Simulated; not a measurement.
Results of a calculation; reference values are marked as such.
Species: Fm22+. Configuration: [Xe] 4f14 5d10. Level of theory: non-relativistic Kohn-Sham, LDA (Slater exchange, Perdew-Wang correlation), spin-unpolarised, spherical densities, point nucleus; relativity is left out, which matters for an element this heavy (a radial shooting solver on a logarithmic mesh with Libxc functionals).

Normalised radial functions P(r) = r R(r), r in bohr:

r,4s,4f
0.002165,0.2968,0.0000
0.00282,0.3600,0.0000
0.003672,0.4265,0.0000
0.004781,0.4886,0.0000
0.006225,0.5335,0.0001
0.008171,0.5410,0.0002
0.01064,0.4839,0.0006
0.01385,0.3348,0.0017
0.01804,0.0763,0.0044
0.02349,-0.2764,0.0112
0.03083,-0.6550,0.0281
0.04015,-0.8742,0.0655
0.05228,-0.7437,0.1442
0.06808,-0.1554,0.2959
0.08936,0.7259,0.5668
0.1164,1.2634,0.9569
0.1515,0.8666,1.4221
0.1973,-0.4453,1.8152
0.2569,-1.7578,1.9370
0.3372,-2.0709,1.6647
0.4391,-1.3860,1.1199
0.5717,-0.5593,0.5594
0.7444,-0.1290,0.1935
0.9694,-0.0153,0.0421
1.272,-0.0007,0.0047
1.657,0.0000,0.0002
2.157,0.0000,0.0000

4s: eigenvalue -1934.2 eV, 3 radial nodes at r = 0.0192, 0.0716, 0.182 bohr, <r> = 0.327 bohr, 90 % of the charge inside 0.464 bohr. 4f: eigenvalue -1123.2 eV, 0 radial nodes, <r> = 0.298 bohr, 90 % of the charge inside 0.454 bohr.

Timing: the run behind this took 0.11 s of wall time on one thread (processor not recorded).
